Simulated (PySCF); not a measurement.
# cis-Sn(NCMe)2Cl4: computed shieldings and shifts

cis-Sn(NCMe)2Cl4, C4H6Cl4N2Sn, point group C1.

Bonds: Sn1-N2, Sn1-Cl8, Sn1-N9, Sn1-Cl15, Sn1-Cl16, Sn1-Cl17, N2-C3, C3-C4, N9-C10, C10-C11. C4 carries H5, H6, H7; C11 carries H12, H13, H14.

GIAO calculations in PySCF 2.14.0 with density-fitted response routines on the PBE0-D3(BJ)/def2-SVP structure: isolated species, scalar relativity only through the core potential, equivalent atoms averaged; basis pcSseg-1 (def2-TZVP on Sn).

(1) Give the isotropic shieldings (ppm) with KT2, PBE0.

(2) And the chemical shifts, against references computed in the same way?

(3) Which part of the shielding of Cl16/Cl17 depends on the functional?

Results:

(1) 
```csv
atoms,environment,KT2,PBE0
Cl16/Cl17,chlorine bonded to Sn,534,615
Cl8/Cl15,chlorine bonded to Sn,608,689
N2/N9,"nitrogen bonded to C, Sn",9.2,-5.2
C3/C10,"carbon bonded to C, N",79.5,68.5
C4/C11,"carbon bonded to C, 3 H",181.7,183.3
H5/H6/H7/H12/H13/H14,hydrogen on a carbon bonded to C,29.10,29.19
HOMO–LUMO gap (eV),–,3.48,5.74
```

(2) 
```tsv
atoms	nucleus, reference	KT2	PBE0
Cl16/Cl17	$^{35}$Cl, HCl	409	328
Cl8/Cl15	$^{35}$Cl, HCl	334	255
N2/N9	$^{15}$N, NH3	255.1	270.8
C3/C10	$^{13}$C, TMS	103.7	115.9
C4/C11	$^{13}$C, TMS	1.5	1.1
H5/H6/H7/H12/H13/H14	$^{1}$H, TMS	2.08	2.07
```

(3) Diamagnetic: KT2 1152, PBE0 1149 ppm; paramagnetic: KT2 -618, PBE0 -534 ppm. The diamagnetic part, set mainly by inner electrons, hardly moves; the paramagnetic part goes with low-lying magnetically allowed excitations and carries the spread.

Sn is described by an effective core potential, so it has no shielding of its own here; spin–orbit effects on the atoms bonded to it, which can be large, are absent, and the values of these neighbours are rough. Experimental scales use liquid or dissolved standards, which lie at an offset from isolated NH3 (liquid NH3: subtract about 20 ppm). Unscaled 15N shifts of sp2 nitrogen come out 20 to 40 ppm too high even then.

Wall time of the runs with 17 atoms in the input: KT2/pcSseg-1 Sn:def2-TZVP NMR shielding, 2.8 min; PBE0/pcSseg-1 Sn:def2-TZVP NMR shielding, 3.3 min. They ran on one thread of Arm Neoverse N1. This isn't a like-for-like benchmark. The hosts were shared with other jobs, which can slow a run.
